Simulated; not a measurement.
The numbers below are computed, except where a source is named.
Cn, 112 electrons, occupied as [Rn] 5f14 6d9.5 7s2 7p0.5 (fractional occupations, a model configuration). Code: a radial shooting solver on a logarithmic mesh with Libxc functionals. Model: scalar-relativistic Kohn-Sham, PBE, spin-polarised, spherical densities, finite nucleus; open shells are filled with parallel spins first (spin-orbit coupling, left out, can overturn this in heavy ions); Fermi nuclear charge, rms radius 6.07 fm (estimated from 0.836 A^(1/3) + 0.57 fm).

Normalised radial functions P(r) = r R(r), r in bohr:

r,6p down,6d up
0.001028,0.0064,0.0000
0.001216,0.0083,0.0000
0.001427,0.0105,0.0001
0.001688,0.0135,0.0001
0.001997,0.0173,0.0002
0.002362,0.0222,0.0003
0.002772,0.0280,0.0004
0.003279,0.0356,0.0006
0.003879,0.0451,0.0009
0.004588,0.0568,0.0014
0.005385,0.0703,0.0021
0.00637,0.0873,0.0032
0.007535,0.1073,0.0048
0.008913,0.1301,0.0073
0.01046,0.1539,0.0107
0.01237,0.1800,0.0159
0.01464,0.2050,0.0233
0.01731,0.2255,0.0337
0.02048,0.2370,0.0479
0.02404,0.2341,0.0658
0.02843,0.2104,0.0896
0.03363,0.1600,0.1182
0.03979,0.0802,0.1501
0.04669,-0.0198,0.1803
0.05523,-0.1381,0.2058
0.06534,-0.2467,0.2161
0.07729,-0.3132,0.2006
0.0907,-0.3061,0.1535
0.1073,-0.2044,0.0665
0.1269,-0.0142,-0.0508
0.1501,0.2142,-0.1748
0.1762,0.3876,-0.2645
0.2084,0.4318,-0.2887
0.2465,0.2806,-0.2129
0.2916,-0.0357,-0.0417
0.3422,-0.3754,0.1665
0.4049,-0.6037,0.3549
0.4789,-0.5634,0.4292
0.5665,-0.2333,0.3403
0.6702,0.2697,0.1013
0.7865,0.7350,-0.2039
0.9303,1.0502,-0.5183
1.101,1.1187,-0.7500
1.302,0.9752,-0.8585
1.528,0.7324,-0.8486
1.807,0.4662,-0.7501
2.138,0.2546,-0.6030
2.529,0.1183,-0.4451
2.968,0.0484,-0.3084
3.511,0.0156,-0.1929
4.153,0.0040,-0.1100
4.912,0.0008,-0.0566
5.765,0.0001,-0.0269
6.819,0.0000,-0.0108
8.067,0.0000,-0.0037
9.543,0.0000,-0.0010
11.2,0.0000,-0.0002
13.25,0.0000,0.0000
15.67,0.0000,0.0000

6p down: eigenvalue -63.289 eV, 4 radial nodes at r = 0.0453, 0.128, 0.287, 0.615 bohr, <r> = 1.16 bohr, 90 % of the charge inside 1.66 bohr. 6d up: eigenvalue -10.146 eV, 3 radial nodes at r = 0.118, 0.301, 0.708 bohr, <r> = 1.72 bohr, 90 % of the charge inside 2.62 bohr.

The calculation behind this needed 0.31 s on one thread (processor not recorded).
